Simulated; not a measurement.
The numbers below are computed, except where a source is named.
Species: the berkelium ion Bk4+. Configuration: [Hg] 5f7 6p5.75 7s0.25 (fractional occupations, a model configuration).

Code: a radial shooting solver on a logarithmic mesh with Libxc functionals. Model: Dirac Kohn-Sham, PBE, spin-unpolarised, spherical densities, point nucleus; open shells are shared between the two j in proportion to 2j + 1.

Energy parts (Ry):
| part | energy |
|---|---|
| total | -64451.5876 |
| kinetic | 81745.5537 |
| electron-nucleus | -168663.9208 |
| Hartree | 23521.8520 |
| exchange-correlation | -1055.0726 |

Orbitals (lengths in bohr, moments of r in powers of bohr; r(max) is where P^2 peaks; r(90%) holds 90 % of the orbital's charge):
| orbital | occ. | eigenvalue (Ry) | <r> | r(max) | <1/r> | r(90%) | small-component weight |
|---|---|---|---|---|---|---|---|
| 1s1/2 | 2 | -9706.041 | 0.01257 | 0.007332 | 136.2 | 0.0234 | 1.45e-01 |
| 2s1/2 | 2 | -1852.722 | 0.05193 | 0.04463 | 34.81 | 0.0826 | 3.45e-02 |
| 2p1/2 | 2 | -1788.730 | 0.04175 | 0.03137 | 34.64 | 0.0712 | 3.46e-02 |
| 2p3/2 | 4 | -1421.056 | 0.05271 | 0.04098 | 24.24 | 0.0857 | 2.86e-02 |
| 3s1/2 | 2 | -478.0688 | 0.1356 | 0.1264 | 12.56 | 0.201 | 1.19e-02 |
| 3p1/2 | 2 | -449.1474 | 0.1270 | 0.1167 | 12.44 | 0.193 | 1.19e-02 |
| 3p3/2 | 4 | -363.2387 | 0.1467 | 0.1356 | 9.677 | 0.220 | 1.01e-02 |
| 3d3/2 | 4 | -318.7617 | 0.1261 | 0.1039 | 9.581 | 0.196 | 9.99e-03 |
| 3d5/2 | 6 | -301.9089 | 0.1317 | 0.1088 | 9.058 | 0.203 | 9.56e-03 |
| 4s1/2 | 2 | -128.0659 | 0.2933 | 0.2806 | 5.386 | 0.420 | 4.42e-03 |
| 4p1/2 | 2 | -114.8655 | 0.2909 | 0.2762 | 5.265 | 0.422 | 4.31e-03 |
| 4p3/2 | 4 | -91.87021 | 0.3288 | 0.3123 | 4.319 | 0.474 | 3.62e-03 |
| 4d3/2 | 4 | -71.27345 | 0.3234 | 0.2993 | 4.144 | 0.478 | 3.41e-03 |
| 4d5/2 | 6 | -67.13257 | 0.3344 | 0.3094 | 3.960 | 0.494 | 3.25e-03 |
| 4f5/2 | 6 | -40.00870 | 0.3189 | 0.2599 | 3.713 | 0.491 | 2.91e-03 |
| 4f7/2 | 8 | -38.88188 | 0.3242 | 0.2642 | 3.644 | 0.499 | 2.84e-03 |
| 5s1/2 | 2 | -31.73212 | 0.6010 | 0.5749 | 2.427 | 0.847 | 1.50e-03 |
| 5p1/2 | 2 | -26.41097 | 0.6213 | 0.5885 | 2.312 | 0.883 | 1.39e-03 |
| 5p3/2 | 4 | -20.61316 | 0.7008 | 0.6612 | 1.955 | 0.996 | 1.15e-03 |
| 5d3/2 | 4 | -12.87683 | 0.7705 | 0.7041 | 1.739 | 1.12 | 9.40e-04 |
| 5d5/2 | 6 | -12.00874 | 0.7975 | 0.7271 | 1.668 | 1.16 | 8.85e-04 |
| 6s1/2 | 2 | -7.21310 | 1.295 | 1.199 | 1.040 | 1.83 | 3.84e-04 |
| 6p1/2 | 1.91667 | -5.57971 | 1.422 | 1.294 | 0.9351 | 2.03 | 3.17e-04 |
| 6p3/2 | 3.83333 | -4.54525 | 1.631 | 1.480 | 0.7923 | 2.33 | 2.42e-04 |
| 5f5/2 | 3 | -3.62483 | 1.098 | 0.8737 | 1.195 | 1.71 | 4.86e-04 |
| 5f7/2 | 4 | -3.50016 | 1.123 | 0.8901 | 1.167 | 1.76 | 4.66e-04 |
| 6d3/2 | 0 | -2.64273 | 2.125 | 1.853 | 0.5967 | 3.10 | 1.40e-04 |
| 6d5/2 | 0 | -2.54423 | 2.202 | 1.924 | 0.5738 | 3.20 | 1.31e-04 |
| 7s1/2 | 0.25 | -2.45366 | 2.827 | 2.655 | 0.4546 | 3.95 | 9.13e-05 |
| 7p1/2 | 0 | -2.01353 | 3.182 | 2.993 | 0.4025 | 4.46 | 7.41e-05 |
| 7p3/2 | 0 | -1.79786 | 3.522 | 3.354 | 0.3615 | 4.91 | 6.34e-05 |
| 6f5/2 | 0 | -1.20563 | 3.839 | 3.458 | 0.3248 | 5.54 | 4.84e-05 |
| 6f7/2 | 0 | -1.19661 | 3.876 | 3.499 | 0.3225 | 5.59 | 4.83e-05 |

The highest occupied level is 7s1/2 at -33.384 eV. The configuration is held as typed, so some empty levels lie below it. The density falls to 0.001 e/bohr^3 at r = 3.46 bohr. Summed over all electrons, <r^2> = 47.11 bohr^2, which gives a Langevin (diamagnetic) susceptibility term of -37.3 x 10^-6 cm^3/mol.

Cost: the calculation behind this needed 0.27 s on one thread (processor not recorded).
